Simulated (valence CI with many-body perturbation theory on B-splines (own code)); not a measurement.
## E1 transitions of Lr⁹⁷⁺

Method: valence CI with perturbative core correlation (CI+MBPT): four valence electrons over a frozen Dirac-Fock core [He], a basis of 11 s, 11 p, 9 d, 7 f, 5 g, 2 h, 1 i functions for each j, with the one-electron correlation potential Σ1 (screened to all orders), the two-electron term Σ2, the three-electron term Σ3, Breit, model QED; selected single and double excitations, second order for the rest (own B-spline code, finite nucleus).

The last digits are not significant, and no measured levels were compared; by estimate large intervals hold to a few tenths of a per cent, small ones and those within an open d or f shell to about a per cent. Among the levels kept, up to 260 cm⁻¹ of a level comes from second order outside the variational space, and about a tenth of that is noise between levels of different J, which matters for small intervals.

Lines 101 to 150 of 296 in falling wavelength, among levels below 266120 × 10³ cm⁻¹, chosen from the strongest by gf and those to the six lowest levels. Wavelengths and rates use the calculated energies. Electric multipoles are in the length gauge, E1 and E2 with the static RPA response of the core. Weak lines are less certain than strong ones. Lines between different terms over intervals too small for the method are left out, as are lines whose strength nearly cancels. The highest levels of a list are the least certain.

Levels are named by their leading jj configuration (3d3/2^4 stands for four electrons in 3d with j = 3/2), which in mixed levels can hold well under half, so a name can repeat and another be missing. Letters in brackets count levels of one name in rising energy.

| λ vac (nm) | Upper | Lower | A (s⁻¹) | log gf | Branch % |
| --- | --- | --- | --- | --- | --- |
| 0.1598 | (2p1/2^2 2p3/2 3p1/2) J=1 | (2s 2p1/2^2 3p1/2) J=1 | 1.18e+14 | -0.87 | 2.9 |
| 0.1596 | (2s 2p1/2 2p3/2^2) J=0 | (2s^2 2p1/2 2p3/2) J=1 | 3.40e+14 | -0.89 | 99.5 |
| 0.1596 | (2s 2p1/2^2 2p3/2) J=1 | (2s^2 2p1/2^2) J=0 | 4.45e+14 | -0.29 | 100.0 |
| 0.1595 | (2s 2p1/2 2p3/2 3s) J=2 [c] | (2s^2 2p1/2 3s) J=1 | 4.08e+14 | -0.11 | 31.4 |
| 0.1594 | (2s 2p1/2 2p3/2 3s) J=1 [c] | (2s^2 2p1/2 3s) J=1 | 1.25e+14 | -0.85 | 10.5 |
| 0.1594 | (2s 2p1/2 2p3/2 3s) J=1 [c] | (2s^2 2p1/2 3s) J=0 | 2.99e+14 | -0.47 | 25.3 |
| 0.1594 | (2p1/2^2 2p3/2 3s) J=2 | (2s 2p1/2^2 3s) J=1 | 3.25e+14 | -0.21 | 31.8 |
| 0.1592 | (2s 2p1/2 2p3/2^2) J=1 [a] | (2s^2 2p1/2 2p3/2) J=2 | 6.58e+13 | -1.12 | 9.8 |
| 0.1592 | (2s 2p1/2 2p3/2^2) J=2 [b] | (2s^2 2p1/2 2p3/2) J=2 | 6.16e+14 | 0.07 | 92.2 |
| 0.1591 | (2p1/2^2 2p3/2^2) J=0 | (2s 2p1/2^2 2p3/2) J=1 | 6.81e+14 | -0.59 | 99.9 |
| 0.1591 | (2p1/2^2 2p3/2 3s) J=1 | (2s 2p1/2^2 3s) J=1 | 1.13e+14 | -0.89 | 5.8 |
| 0.1590 | (2s 2p1/2 2p3/2^2) J=1 [b] | (2s^2 2p1/2 2p3/2) J=2 | 3.43e+14 | -0.41 | 95.3 |
| 0.1589 | (2s 2p1/2 2p3/2^2) J=1 [a] | (2s^2 2p1/2 2p3/2) J=1 | 6.05e+14 | -0.16 | 89.7 |
| 0.1589 | (2s 2p1/2 2p3/2^2) J=2 [b] | (2s^2 2p1/2 2p3/2) J=1 | 5.15e+13 | -1.01 | 7.7 |
| 0.1588 | (2s 2p1/2 2p3/2^2) J=1 [b] | (2s^2 2p1/2 2p3/2) J=1 | 1.51e+13 | -1.77 | 4.2 |
| 0.1583 | (2p1/2^2 2p3/2^2) J=2 | (2s 2p1/2^2 2p3/2) J=2 | 3.35e+14 | -0.20 | 51.3 |
| 0.1581 | (2s 2p3/2^3) J=1 | (2s^2 2p3/2^2) J=2 | 5.77e+14 | -0.19 | 72.0 |
| 0.1572 | (2p1/2 2p3/2^3) J=2 | (2s 2p1/2 2p3/2^2) J=3 | 1.65e+14 | -0.51 | 16.6 |
| 0.1566 | (2p1/2 2p3/2^3) J=1 | (2s 2p1/2 2p3/2^2) J=2 [a] | 2.01e+14 | -0.66 | 19.9 |
| 0.1562 | (2s 2p1/2^2 4s) J=1 | (2s 2p1/2^2 3p1/2) J=0 | 2.09e+13 | -1.64 | 2.5 |
| 0.1561 | (2s 2p1/2^2 4s) J=1 | (2s 2p1/2^2 3p1/2) J=1 | 5.07e+13 | -1.26 | 6.0 |
| 0.1557 | (2s 2p1/2^2 4s) J=0 | (2s 2p1/2^2 3p1/2) J=1 | 8.78e+13 | -1.50 | 9.5 |
| 0.1557 | (2s^2 2p1/2 4s) J=0 | (2s^2 2p1/2 3p1/2) J=1 | 6.39e+13 | -1.63 | 8.1 |
| 0.1556 | (2s^2 2p1/2 4s) J=1 | (2s^2 2p1/2 3p1/2) J=1 | 4.34e+13 | -1.33 | 5.1 |
| 0.1531 | (2s 2p1/2^2 4p1/2) J=1 | (2s 2p1/2^2 3s) J=0 | 1.31e+14 | -0.86 | 8.6 |
| 0.1518 | (2s^2 2p1/2 4p1/2) J=1 | (2s^2 2p1/2 3s) J=1 | 2.68e+14 | -0.56 | 49.0 |
| 0.1518 | (2s 2p1/2^2 4p1/2) J=0 | (2s 2p1/2^2 3s) J=1 | 4.23e+14 | -0.84 | 74.6 |
| 0.1518 | (2s^2 2p1/2 4p1/2) J=1 | (2s^2 2p1/2 3s) J=0 | 1.34e+14 | -0.86 | 24.4 |
| 0.1518 | (2s 2p1/2^2 4p1/2) J=1 | (2s 2p1/2^2 3s) J=1 | 2.74e+14 | -0.55 | 18.0 |
| 0.1513 | (2s^2 2p1/2 4p1/2) J=0 | (2s^2 2p1/2 3s) J=1 | 3.95e+14 | -0.87 | 73.6 |
| 0.1370 | (2s^2 2p1/2 4p3/2) J=1 | (2s^2 2p1/2 3s) J=1 | 3.63e+13 | -1.51 | 19.1 |
| 0.1370 | (2s^2 2p1/2 4p3/2) J=2 | (2s^2 2p1/2 3s) J=1 | 1.11e+14 | -0.81 | 57.0 |
| 0.1370 | (2s^2 2p1/2 4p3/2) J=1 | (2s^2 2p1/2 3s) J=0 | 7.26e+13 | -1.21 | 38.1 |
| 0.1286 | (2s^2 2p1/2 3s) J=1 | (2s^2 2p3/2^2) J=2 | 1.84e+09 | -5.86 | 0.0 |
| 0.1203 | (2s 2p1/2^2 3p1/2) J=1 | (2s^2 2p3/2^2) J=2 | 3.02e+08 | -6.71 | 0.0 |
| 0.1031 | (2s^2 2p1/2 3d3/2) J=2 | (2s^2 2p3/2^2) J=2 | 2.12e+10 | -4.77 | 0.0 |
| 0.1029 | (2s^2 2p1/2 3d3/2) J=1 | (2s^2 2p3/2^2) J=2 | 2.65e+06 | -8.90 | 0.0 |
| 0.09980 | (2s 2p1/2^2 3p3/2) J=2 | (2s^2 2p3/2^2) J=2 | 7.32e+06 | -8.26 | 0.0 |
| 0.09967 | (2s 2p1/2^2 3p3/2) J=1 | (2s^2 2p3/2^2) J=2 | 2.10e+09 | -6.03 | 0.0 |
| 0.09915 | (2s^2 2p1/2 3d5/2) J=3 | (2s^2 2p3/2^2) J=2 | 2.54e+08 | -6.58 | 0.0 |
| 0.09914 | (2s^2 2p1/2 3d5/2) J=2 | (2s^2 2p3/2^2) J=2 | 4.33e+09 | -5.50 | 0.0 |
| 0.08356 | (2p1/2 2p3/2^3) J=1 | (2s 2p1/2^2 2p3/2) J=1 | 5.46e+11 | -3.77 | 0.1 |
| 0.08348 | (2p1/2 2p3/2^3) J=2 | (2s 2p1/2^2 2p3/2) J=1 | 4.62e+10 | -4.62 | 0.0 |
| 0.08334 | (2s 2p3/2^3) J=2 | (2s^2 2p1/2 2p3/2) J=2 | 7.77e+10 | -4.39 | 0.0 |
| 0.08327 | (2s 2p3/2^3) J=2 | (2s^2 2p1/2 2p3/2) J=1 | 4.96e+10 | -4.59 | 0.0 |
| 0.08324 | (2s 2p1/2 2p3/2^2) J=1 [a] | (2s^2 2p1/2^2) J=0 | 4.00e+11 | -3.90 | 0.1 |
| 0.08319 | (2s 2p1/2 2p3/2^2) J=1 [b] | (2s^2 2p1/2^2) J=0 | 2.26e+10 | -5.15 | 0.0 |
| 0.08275 | (2p1/2 2p3/2^3) J=1 | (2s 2p1/2^2 2p3/2) J=2 | 7.99e+10 | -4.61 | 0.0 |
| 0.08268 | (2p1/2 2p3/2^3) J=2 | (2s 2p1/2^2 2p3/2) J=2 | 7.81e+10 | -4.40 | 0.0 |
| 0.08255 | (2s 2p3/2^3) J=1 | (2s^2 2p1/2 2p3/2) J=2 | 8.60e+10 | -4.58 | 0.0 |

Timing: the run behind this took 2.9 min on one thread of Arm Neoverse V1. The host was shared with other jobs, which can slow a run.
